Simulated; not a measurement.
Computed with an electronic-structure code on PBE0-D4/def2-TZVP structures; ΔE is electronic, products minus reactants. CCSD(T)/CBS is the MP2 limit (def2-TZVPP, def2-QZVPP) plus CCSD(T) − MP2 in def2-TZVPP, frozen cores. This one scheme is used for every species. Functionals use def2-TZVPP. For Ga outer-core shells are correlated without core-valence functions, which leaves a few kJ/mol of doubt a bond. Scalar relativity is left out up to krypton. One conformer a species, not always the lowest.

Reaction (hydrogenolysis of a Ga–C bond): `C[NH][Ga]([CH3])[CH3]` + H₂ → `C[NH][GaH][CH3]` + CH₄

| level | ΔE (kJ/mol) |
| --- | --- |
| BLYP-D4 | -36.7 |
| LC-ωPBE | -42.3 |

Problem. What does CCSD(T)/CBS give? (Estimate.)

Solution. Computed: -31.6 kJ/mol. The listed levels differ from it by -5.1, -10.7 kJ/mol.

Largest T1 diagnostic among the species: 0.013.

Leaving LDA and LC-ωPBE aside and taking each functional with its dispersion term where it has one, the values, not all of them listed here, spread over 20.2 kJ/mol, from B97M-V to revPBE-D4. The D4 term adds +7.8 kJ/mol with B3LYP and +4.5 kJ/mol with PBE0; it sums over pairs of atoms, weighted by their polarisabilities, and B3LYP, whose exchange is more repulsive, gets the larger term. In def2-TZVPP, CCSD(T) changes the Hartree–Fock value by +26.0 kJ/mol (the triples alone add +4.1 kJ/mol) and MP2 changes it by +32.0 kJ/mol.

CCSD(T)/CBS has its own doubt, a few kJ/mol and more with outer-core shells, so smaller differences from it don't rank the levels.

B3LYP here is the variant with VWN-RPA as its local correlation; programs differ in this.

Wall-clock times of runs on species here (2 to 15 atoms): BLYP-D4/def2-TZVPP single point (4 runs), 0.1 to 6 s each on 2 to 4 threads, plus one NVIDIA H100 GPU for one of the runs; PBE0-D4/def2-TZVP vibrational analysis (4 runs), 0.15 s to 2.4 min each on 2 to 4 threads, plus one NVIDIA H100 GPU for one of the runs. They ran on AMD EPYC 7B13 or AMD EPYC 7R13 (where recorded). Some hosts and some GPUs were shared, so the times are rough. The program was a development build.
